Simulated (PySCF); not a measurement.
# Po⁺ (polonium, charge +1): PBE calculation

Configuration: [Xe] 4f14 5d10 6s2 6p3, high-spin 4S determinant. All numbers are calculated (PySCF 2.14, scalar relativity through the core potential, in aug-cc-pVTZ-PP with ECP60MDF (6s5p4d2f, 55 functions)).

| Item | Value |
| --- | --- |
| Total energy | -237.5058 hartree |
| One-electron energy | -405.1553 hartree |
| Hartree (Coulomb) energy | 185.7164 hartree |
| Exchange-correlation energy | -18.0668 hartree |
| ⟨S²⟩ | 3.7512 |
| ⟨L²⟩ | 0.000 |
| Sum of ⟨r⟩ | 31.09 bohr |
| Sum of ⟨r²⟩ | 55.49 bohr² |

```json
{"shell": "5s α", "electrons": "1", "mean orbital energy (eV)": "-180.01", "rms radius, mean of both spins (bohr)": "0.869"}
{"shell": "5s β", "electrons": "1", "mean orbital energy (eV)": "-179.79", "rms radius, mean of both spins (bohr)": "0.869"}
{"shell": "5p α", "electrons": "3", "mean orbital energy (eV)": "-115.68", "rms radius, mean of both spins (bohr)": "0.986"}
{"shell": "5p β", "electrons": "3", "mean orbital energy (eV)": "-115.48", "rms radius, mean of both spins (bohr)": "0.986"}
{"shell": "5d α", "electrons": "5", "mean orbital energy (eV)": "-41.632", "rms radius, mean of both spins (bohr)": "1.26"}
{"shell": "5d β", "electrons": "5", "mean orbital energy (eV)": "-41.212", "rms radius, mean of both spins (bohr)": "1.26"}
{"shell": "6s α", "electrons": "1", "mean orbital energy (eV)": "-25.592", "rms radius, mean of both spins (bohr)": "2.14"}
{"shell": "6s β", "electrons": "1", "mean orbital energy (eV)": "-23.719", "rms radius, mean of both spins (bohr)": "2.14"}
{"shell": "6p α", "electrons": "3", "mean orbital energy (eV)": "-13.804", "rms radius, mean of both spins (bohr)": "2.77"}
```

Energies and moments cover only the electrons outside the core potential. Spin-orbit coupling, which splits the p, d and f shells strongly at this Z, is absent. Spin-orbit coupling is strong in this species (close to jj coupling), so the high-spin LS determinant is a model state, not a physical level.
